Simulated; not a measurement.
Polarisabilities and homonuclear dispersion coefficients (atomic units). All-electron calculation, scalar-relativistic Kohn-Sham, LDA (Slater exchange, Perdew-Wang correlation), spin-unpolarised, spherical densities, finite nucleus; Fermi nuclear charge, rms radius of each element as measured or else 0.836 A^(1/3) + 0.57 fm. Program: a radial shooting solver on a logarithmic mesh with Libxc functionals. Response by self-consistent Sternheimer equations with the Hartree and adiabatic LDA kernel, the relativistic mass of each level held fixed and spin-orbit coupling left out. For heavy and open-shell atoms this level of theory can miss by tens of per cent. "Uncoupled" leaves out the induced potential. Quadrupole and octupole values are given only where no p, d or f shell is open.

Ru: configuration [Kr] 4d7 5s1; alpha1 (bohr^3) 59.43; alpha1, uncoupled 104.2; C6 560.3; recommended alpha1 72 +/- 10
No3+: configuration [Rn] 5f13; alpha1 (bohr^3) 6.245; alpha1, uncoupled 13.76; C6 43.21
V: configuration [Ar] 3d3 4s2; alpha1 (bohr^3) 79.32; alpha1, uncoupled 152.0; C6 830.0; recommended alpha1 87 +/- 10
Ra+: configuration [Rn] 7s1; alpha1 (bohr^3) 92.58; alpha1, uncoupled 130.7; alpha2 (bohr^5) 2442; alpha3 (bohr^7) 31330; C6 1029; C8 98270
Cr: configuration [Ar] 3d5 4s1; alpha1 (bohr^3) 75.28; alpha1, uncoupled 127.3; C6 640.2; recommended alpha1 83 +/- 12
Bk+: configuration [Rn] 5f9 7s1; alpha1 (bohr^3) 52.01; alpha1, uncoupled 94.95; C6 475.3

Recommended values: Schwerdtfeger and Nagle, table of static dipole polarisabilities (2023 update), measured or computed.

Beside tabulated values, note that spin-unpolarised runs miss the spin-polarisation part of the exchange energy of open shells.

Timing: 6 timed runs behind this took 0.9 to 2.8 s of wall time each (median 1.9 s), on one thread (processor not recorded).
